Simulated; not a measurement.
Neutral fermium inside a hard spherical wall (all orbitals vanish at R), configuration held at [Rn] 5f12 7s2 and not refilled when levels cross. Method: scalar-relativistic Kohn-Sham, LDA (Slater exchange, VWN5 correlation), spin-polarised, spherical densities, finite nucleus; open shells are filled with parallel spins first (spin-orbit coupling, left out, can overturn this in heavy ions); Fermi nuclear charge, rms radius 5.89 fm (estimated from 0.836 A^(1/3) + 0.57 fm); computed with a radial shooting solver on a logarithmic mesh with Libxc functionals. Eigenvalues in eV for spin up, with the zero of energy where the potential of the charges vanishes at infinity; a dash marks a level that is unbound or too diffuse for the functional's potential to be trusted. A positive occupied level is held by the wall or, in an anion where self-interaction has pushed it up, behind a barrier. The pressure on the wall is -dE/dV.

R (bohr)  E (hartree)  kinetic (hartree)    e(6s)    e(6p)   e(5f)   e(7s)  e(7p, empty)  e(6d, empty)  pressure (GPa)
free      -34676.1921          42350.868  -60.554  -25.488  -5.676  -4.285        -0.901        -0.746               0
20        -34676.1921          42350.868  -60.554  -25.488  -5.676  -4.285        -0.899        -0.745        < 0.0001
15        -34676.1921          42350.868  -60.553  -25.487  -5.675  -4.284        -0.879        -0.741        < 0.0001
8         -34676.1813          42350.959  -60.097  -25.039  -5.226  -3.861         0.373        -0.173           0.398
6         -34676.1111          42351.359  -58.778  -23.767  -3.919  -2.193         3.803         1.429            5.37
4         -34675.4351          42354.458  -53.584  -18.958   1.442   8.327        21.684         8.658             143
3.5       -34674.6846          42357.820  -49.882  -15.419   5.472  17.657        35.810        14.182             422
2.5       -34667.9332          42385.879  -29.532    7.250  28.577  79.959        118.42        48.021            6080
1.5       -34587.3225          42670.061   116.63   195.20  154.77  516.36        622.99        293.46          272000

Run times: 9 timed runs behind this needed 0.46 to 0.59 s of wall time each (median 0.51 s), on one thread (processor not recorded).
